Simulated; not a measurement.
Reaction (substitution at a C–O bond): `C#C[O][Ga]([OH])[Cl]` + CH₃OH → `C#COC` + `[OH][Ga]([OH])[Cl]`

Isolated molecules relaxed with PBE0-D4/def2-TZVP; ΔE leaves out vibrations. CBS: MP2 limit from def2 TZ/QZ plus the TZ coupled-cluster correction, frozen cores. This one scheme is used for every species. Functionals use def2-TZVPP. For Ga outer-core shells are correlated without core-valence functions, which leaves a few kJ/mol of doubt a bond. Scalar relativity is left out up to krypton. One conformer a species, not always the lowest.

`C#C[O][Ga]([OH])[Cl]`:

```xyz
8

C    -0.941    0.505    2.331
C    -0.372   -0.017    1.412
O     0.250   -0.603    0.448
Ga    0.317    0.032   -1.243
O     1.231   -0.958   -2.372
Cl   -0.647    1.823   -1.757
H    -1.444    0.962    3.147
H     1.606   -1.745   -1.967
```

CH₃OH:

```xyz
6

C    -0.003   -0.302    0.189
O    -0.221    0.535   -0.924
H    -0.360   -1.296   -0.084
H    -0.559    0.027    1.075
H     1.059   -0.381    0.450
H     0.084    1.417   -0.706
```

`C#COC`:

Cartesian coordinates in Å:
```
C 1.033 1.404 1.145
C 0.334 0.959 0.277
O -0.423 0.508 -0.667
C -0.608 -0.912 -0.659
H 1.650 1.813 1.907
H 0.353 -1.416 -0.777
H -1.259 -1.135 -1.502
H -1.079 -1.222 0.276
```

`[OH][Ga]([OH])[Cl]`:

Z-matrix (Å, degrees):
```
Ga
O 1 1.766
Cl 1 2.121 2 119.0
O 1 1.772 2 119.7 3 180.0
H 2 0.961 1 112.5 3 -180.0
H 4 0.960 1 113.7 2 180.0
```

Problem. Is it downhill or uphill in electronic energy at CCSD(T)/CBS, and by how much? (Best estimate.)

Solution. Computed: Downhill: ΔE = -2.2 kcal/mol.

Problem. What do these levels give: r2SCAN-D4, r2SCAN0-D4, BHLYP-D4, PBE-QIDH, r2SCANh, LC-ωPBE, CCSD/def2-SVP, CCSD(T)/def2-SVP, HF/def2-TZVPP, SCS-MP2/def2-TZVPP, HF/def2-QZVPP, SCS-MP2/def2-QZVPP? (Best estimate.)

Solution. The calculation gave: r2SCAN-D4 -1.8, r2SCAN0-D4 -1.4, BHLYP-D4 -0.8, PBE-QIDH -1.6, r2SCANh -1.8, LC-ωPBE -2.0, CCSD/def2-SVP -1.0, CCSD(T)/def2-SVP -1.1, HF/def2-TZVPP -0.9, SCS-MP2/def2-TZVPP -2.0, HF/def2-QZVPP -0.9, SCS-MP2/def2-QZVPP -2.2 kcal/mol.

Largest T1 diagnostic among the species: 0.014.

Leaving LDA and LC-ωPBE aside and taking each functional with its dispersion term where it has one, the values, not all of them listed here, spread over 1.3 kcal/mol, from B2PLYP to BHLYP-D4. At CCSD(T), def2-SVP lies +1.1 kcal/mol from the extrapolated value and def2-TZVPP +0.4 kcal/mol.

Wall times of runs on species here (6 to 8 atoms): PBE0-D4/def2-TZVPP single point (4 runs), 1.2 to 4.1 s each on 2 to 4 threads; LC-wPBE/def2-TZVPP single point (2 runs), 3.2 to 5.5 s each on 2 to 4 threads; r2SCAN-D4/def2-TZVPP single point (4 runs), 2.6 to 8 s each on 2 to 4 threads; MP2/def2-QZVPP single point (2 runs), 15 to 26 s each on 2 to 4 threads; CCSD(T)/def2-TZVPP single point (4 runs), 6.5 s to 4.5 min each on 2 to 4 threads; CCSD(T)/def2-QZVPP single point (2 runs), 71 to 87 s each on 2 threads, plus one NVIDIA H100 GPU for one of the runs. The processor was Arm Neoverse V2 (where recorded). Some hosts and some GPUs were shared, so the times are rough. The program was a development build.
